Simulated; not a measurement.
Consider the substitution at a C–Sn bond: `[CH3][SnH]([CH3])[AlH2]` + `NC[TeH]` → `CNC[TeH]` + `[CH3][SnH2][AlH2]`.

Isolated molecules relaxed with PBE0-D4/def2-TZVP; ΔE leaves out vibrations. CCSD(T)/CBS adds triple-zeta CCSD(T) − MP2 to the extrapolated MP2 energy (def2 sets, frozen cores). DFT in def2-TZVPP. B3LYP here is the variant with VWN-RPA as its local correlation; programs differ in this. def2 core potentials past Kr. For Sn, Te outer-core shells are correlated without core-valence functions, which leaves a few kJ/mol of doubt a bond. One conformer a species, not always the lowest.

`[CH3][SnH]([CH3])[AlH2]`:

Z-matrix (Å, degrees):
```
C
Sn 1 2.154
H 1 1.090 2 110.5
H 1 1.091 2 110.1 3 120.2
H 1 1.091 2 109.6 3 -120.0
C 2 2.155 1 107.2 3 177.2
Al 2 2.665 1 113.8 3 -56.7
H 2 1.725 1 106.5 3 63.6
H 6 1.090 2 110.5 1 -177.6
H 6 1.091 2 109.4 1 -57.6
H 6 1.090 2 110.2 1 62.1
H 7 1.592 2 120.9 1 -160.5
H 7 1.592 2 121.4 1 19.9
```

`NC[TeH]`:

```xyz
8

N    -0.842   -0.526    0.829
C     0.117    0.328    0.179
Te    1.478   -0.932   -0.942
H    -1.489   -0.931    0.166
H    -1.367   -0.024    1.533
H     0.705    0.852    0.931
H    -0.280    1.058   -0.534
H     1.678    0.175   -2.162
```

`CNC[TeH]`:

Z-matrix (Å, degrees):
```
C
N 1 1.449
H 1 1.091 2 109.5
H 1 1.102 2 113.9 3 -121.6
H 1 1.093 2 109.4 3 117.8
C 2 1.435 1 112.9 3 177.8
H 2 1.012 1 111.0 3 53.6
Te 6 2.159 2 109.0 1 175.3
H 6 1.099 2 115.7 1 -64.6
H 6 1.091 2 109.3 1 58.0
H 8 1.658 6 93.8 2 135.4
```

`[CH3][SnH2][AlH2]`:

```xyz
10

C    -1.434    0.087   -1.113
Sn    0.605    0.335   -0.474
Al    1.096   -0.515    2.000
H    -1.545    0.446   -2.136
H    -1.713   -0.966   -1.072
H    -2.101    0.654   -0.463
H     1.599   -0.490   -1.607
H     0.999    1.999   -0.647
H    -0.034   -1.241    2.853
H     2.528   -0.311    2.659
```

| level | ΔE (kJ/mol) | difference from CCSD(T)/CBS |
| --- | --- | --- |
| PBE-D4 | 45.5 | -6.9 |
| r2SCAN-D4 | 46.4 | -6.0 |
| PBE0-D4 | 44.6 | -7.8 |
| B3LYP-D4 | 45.0 | -7.4 |
| ωB97X-V | 42.5 | -9.9 |
| B2PLYP | 47.1 | -5.3 |
| r2SCAN | 46.4 | -6.0 |
| B3LYP | 44.5 | -7.9 |
| HF/def2-TZVPP | 37.9 | -14.5 |
| MP2/def2-TZVPP | 53.1 | 0.7 |
| SCS-MP2/def2-TZVPP | 49.1 | -3.3 |
| CCSD/def2-TZVPP | 46.4 | -6.0 |
| HF/def2-QZVPP | 38.1 | -14.3 |
| HF/CBS(def2) | 38.1 | -14.3 |
| MP2/CBS(def2) | 57.8 | 5.4 |
| CCSD/CBS(def2) | 51.2 | -1.2 |
| CCSD(T)/CBS | 52.4 | 0 |

Largest T1 diagnostic among the species: 0.012.

In def2-TZVPP, CCSD(T) changes the Hartree–Fock value by +9.8 kJ/mol (the triples alone add +1.2 kJ/mol) and MP2 changes it by +15.2 kJ/mol.

CCSD(T)/CBS has its own doubt, a few kJ/mol and more with outer-core shells, so smaller differences from it don't rank the levels.

Wall-clock times of runs on species here (8 to 13 atoms): PBE-D4/def2-TZVPP single point (4 runs), 2.4 to 3.8 s each; B3LYP-D4/def2-TZVPP single point (4 runs), 3.6 to 7.5 s each; r2SCAN-D4/def2-TZVPP single point (4 runs), 4.9 to 7.5 s each; MP2/def2-QZVPP single point (4 runs), 16 to 32 s each; PBE0-D4/def2-TZVP relaxation (4 runs), 34 s to 2.5 min each; CCSD(T)/def2-TZVPP single point (4 runs), 78 s to 5.1 min each. They ran on 2 to 4 threads of Arm Neoverse V1 (where recorded). Some hosts were shared with other jobs. The program was a development build.
